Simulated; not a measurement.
The first iterations of a band of C₂H₆BNS₂ (12 atoms, charge 0, multiplicity 1).

These are results of RKS PBE0-D4/def2-SVP, not measurements.

| Quantity | Value |
| --- | --- |
| movable images | 7 |
| climbing image | yes |
| spring | 5.0 eV/Å² |
| optimiser | quadratic models (default) |
| start path | through a guess of the saddle point |
| force threshold | 0.03 eV/Å |
| iteration limit | 60 |
| end points | relaxed |

First end point:

```xyz
12
Properties=species:S:1:pos:R:3
C 0.277 -0.286 1.543
C 0.303 0.682 0.374
S 2.003 1.232 -0.096
S 1.485 0.446 -2.018
B -0.030 0.094 -1.064
N -1.179 -0.557 -1.502
H 0.888 -1.177 1.331
H -0.756 -0.618 1.744
H 0.660 0.174 2.467
H -0.299 1.581 0.594
H -1.977 -0.711 -0.899
H -1.299 -0.916 -2.440
```

Last end point:

```xyz
12
Properties=species:S:1:pos:R:3
C 0.593 -0.467 1.477
C 0.608 0.177 0.115
S 1.116 1.925 0.106
S 1.497 -0.775 -1.242
B -0.212 -0.304 -1.095
N -1.450 -0.369 -1.704
H 1.574 -0.379 1.969
H 0.326 -1.532 1.405
H -0.151 0.031 2.121
H 0.045 2.387 0.795
H -2.278 0.051 -1.306
H -1.593 -0.802 -2.607
```

| iteration | highest image above the first end (eV) | largest band force component (eV/Å) |
| --- | --- | --- |
| 1 | 6.385 | 16.481 |
| 2 | 4.220 | 2.986 |
| 3 | 4.075 | 2.148 |
| 4 | 4.239 | 1.579 |
| 5 | 3.016 | 2.826 |
| 6 | 2.876 | 1.111 |
| 7 | 2.915 | 0.615 |
| 8 | 2.594 | 1.156 |
| 9 | 2.425 | 0.644 |

Question: Does the band converge within its limit, and where does its top end?

Answer: It converged. It ended after 27 iterations with the highest image 3.630 eV above the first end. Neighbouring images differ by up to 2.6 eV, so the band resolves the path poorly. A vibrational analysis at the climbing image gives one clearly imaginary mode, 1679i cm⁻¹: a first-order saddle point. The orbitals stay closed-shell, which can raise the energy where a bond breaks towards radicals; this wasn't checked here.

Time of the run: 10 min on 2 threads of Arm Neoverse V2 (shared host), peak memory 0.33 GiB.
